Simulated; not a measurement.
Results of a calculation; reference values are marked as such.
Species: Ti IV. Configuration: [Ar] 3d0.75 4s0.25 (fractional occupations, a model configuration).

Level of theory: scalar-relativistic Kohn-Sham, exchange-only r2SCAN, spin-polarised, spherical densities, finite nucleus; open shells are filled with parallel spins first; meta-GGA in the generalised Kohn-Sham scheme; Fermi nuclear charge, rms radius 3.5921 fm (a radial shooting solver on a logarithmic mesh with Libxc functionals).

Energy parts (eV):
part                  energy
total             -23160.682
kinetic            23377.930
electron-nucleus  -54436.989
Hartree             8997.635
exchange           -1099.258

Orbitals (lengths in bohr, moments of r in powers of bohr; <r^-3> diverges for s and p1/2):
orbital  occ.  eigenvalue (eV)     <r^2>  <r^-3>
1s up       1        -4924.356  0.006517       -
1s down     1        -4924.354  0.006518       -
2s up       1        -580.2394    0.1241       -
2s down     1        -579.8308    0.1240       -
2p up       3        -484.6610    0.1035   264.9
2p down     3        -484.3408    0.1033   265.2
3s up       1         -98.9314     1.126       -
3s down     1         -97.6169     1.128       -
3p up       3         -73.3643     1.295   31.76
3p down     3         -72.0329     1.292   31.69
3d up    0.75         -35.0347     1.940   2.617
3d down     0         -33.4256     1.865   2.685
4s up    0.25         -26.1130     8.064       -

The highest occupied level is 4s up at -26.113 eV. The configuration is held as typed, so some empty levels lie below it. Summed over all electrons, <r^2> = 14.37 bohr^2, which gives a Langevin (diamagnetic) susceptibility term of -11.4 x 10^-6 cm^3/mol. The electron density at the nucleus is 8535 e/bohr^3 (large components only).

Run time: the calculation behind this took 0.17 s on one thread (processor not recorded).
